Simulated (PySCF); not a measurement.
Members of one family of related compounds. Method: TDDFT CAM-B3LYP/def2-SVPD, vertical, gas phase, core orbitals frozen in the response, def2 core potentials past Kr (PySCF 2.14.0, density-fitted response routines). Geometries: PBE0-D3(BJ)/def2-SVP; one conformer of each isolated species. Triplets are in the Tamm–Dancoff approximation. Atoms past krypton carry core potentials; spin–orbit coupling is left out.

**Question.** Rank by computed lowest triplet energy, lowest first.
A. `C[NH](C)->[Mo](<-[C-]#[O+])(<-[C-]#[O+])(<-[C-]#[O+])(<-[C-]#[O+])<-[C-]#[O+]` (Mo(NHMe2)(CO)5)
B. `[O+]#[C-]->[Mo](<-[C-]#[O+])(<-[C-]#[O+])(<-[C-]#[O+])(<-[C-]#[O+])<-[O]1CCCC1` (Mo(THF)(CO)5)
C. `C[O+]=[C-](C)->[Mo](<-[C-]#[O+])(<-[C-]#[O+])(<-[C-]#[O+])(<-[C-]#[O+])<-[C-]#[O+]` (Mo(C(OMe)Me)(CO)5)
D. `[O+]#[C-]->[Mo](<-[AsH3])(<-[C-]#[O+])(<-[C-]#[O+])(<-[C-]#[O+])<-[C-]#[O+]` (Mo(AsH3)(CO)5)

**Answer.** B (2.54 eV), A (2.75 eV), C (2.99 eV), D (3.30 eV).

| SMILES | T1 (eV) | S1 (eV) | LUMO (eV) | gap (eV) | HOMO (eV) | S1 mainly |
| --- | --- | --- | --- | --- | --- | --- |
| [O+]#[C-]->[Mo](<-[C-]#[O+])(<-[C-]#[O+])(<-[C-]#[O+])(<-[C-]#[O+])<-[O]1CCCC1 | 2.54 | 3.02 | -0.93 | 6.29 | -7.22 | H→L (89%) |
| C[NH](C)->[Mo](<-[C-]#[O+])(<-[C-]#[O+])(<-[C-]#[O+])(<-[C-]#[O+])<-[C-]#[O+] | 2.75 | 3.20 | -0.92 | 6.48 | -7.40 | H→L (64%) |
| C[O+]=[C-](C)->[Mo](<-[C-]#[O+])(<-[C-]#[O+])(<-[C-]#[O+])(<-[C-]#[O+])<-[C-]#[O+] | 2.99 | 3.06 | -1.01 | 6.47 | -7.48 | H→L (97%) |
| [O+]#[C-]->[Mo](<-[AsH3])(<-[C-]#[O+])(<-[C-]#[O+])(<-[C-]#[O+])<-[C-]#[O+] | 3.30 | 3.61 | -0.92 | 6.90 | -7.82 | H-2→L (87%) |

H and L stand for HOMO and LUMO.

- `[O+]#[C-]->[Mo](<-[C-]#[O+])(<-[C-]#[O+])(<-[C-]#[O+])(<-[C-]#[O+])<-[O]1CCCC1`: for S1 the Löwdin share of molybdenum is 51% in HOMO and 13% in LUMO.
- `C[NH](C)->[Mo](<-[C-]#[O+])(<-[C-]#[O+])(<-[C-]#[O+])(<-[C-]#[O+])<-[C-]#[O+]`: for S1 the Löwdin share of molybdenum is 54% in HOMO and 11% in LUMO.
- `C[O+]=[C-](C)->[Mo](<-[C-]#[O+])(<-[C-]#[O+])(<-[C-]#[O+])(<-[C-]#[O+])<-[C-]#[O+]`: for S1 the Löwdin share of molybdenum is 54% in HOMO and at most 7% in LUMO.
- `[O+]#[C-]->[Mo](<-[AsH3])(<-[C-]#[O+])(<-[C-]#[O+])(<-[C-]#[O+])<-[C-]#[O+]`: for S1 the Löwdin share of molybdenum is 52% in HOMO-2 and 10% in LUMO.

Cost: 4 timed runs behind this (TDDFT CAM-B3LYP/def2-SVPD; inputs of 15 to 24 atoms) took 1.9 to 34 min of wall time each, on 1 to 2 threads of Intel Xeon 6975P-C or Intel Xeon at 2.5 GHz. The hosts were shared with other jobs, which can slow a run.
